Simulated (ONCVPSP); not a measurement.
## Configuration tests for No (ONCV)

* Element: nobelium (No)
* Generator: ONCVPSP 4.0.1
* Type: optimised norm-conserving Vanderbilt (ONCV)
* Functional: PBE
* Relativity: scalar-relativistic
* Frozen core: [Xe] 4f14 5d10 5f13
* Valence charge: 11
* Reference configuration: 6s2 6p6 6d1 7s1.75 7p0.25
* Partial waves: 6s+7s: rc 1.85 bohr, ncon 5, nbas 8, qcut 6.1 1/bohr, 2 projectors; 6p+7p: rc 2.90 bohr, ncon 4, nbas 7, qcut 5.8 1/bohr, 2 projectors; 6d: rc 3.75 bohr, ncon 4, nbas 8, qcut 4.2 1/bohr, 1 projector
* Local potential: polynomial inside 1.25 bohr (lpopt 4, dvloc0 0 Ha)
* Core correction: none

Energies are relative to the spin-unpolarised reference configuration 6s2 6p6 6d1 7s1.75 7p0.25; without spin polarisation the order of configurations can differ from experiment.

```json
{"valence configuration": "6s2 6p6 6d1 7s2 7p0", "charge": "0", "ΔE all-electron (eV)": "-1.005", "error AE − PS (meV)": "+0.9"}
{"valence configuration": "6s2 6p6 6d1 7s1 7p0", "charge": "+1", "ΔE all-electron (eV)": "6.853", "error AE − PS (meV)": "+2.3"}
{"valence configuration": "6s2 6p6 6d1 7s0 7p0", "charge": "+2", "ΔE all-electron (eV)": "20.841", "error AE − PS (meV)": "+36"}
{"valence configuration": "6s2 6p6 6d1 7s1 7p1", "charge": "0", "ΔE all-electron (eV)": "3.152", "error AE − PS (meV)": "+1.4"}
```

Note: no bound ghost flagged; GHOST(+) flagged for s at 124.5 eV.

Time and hardware: the ONCVPSP run behind this took 4.9 s (wall time) on one thread (processor not recorded).
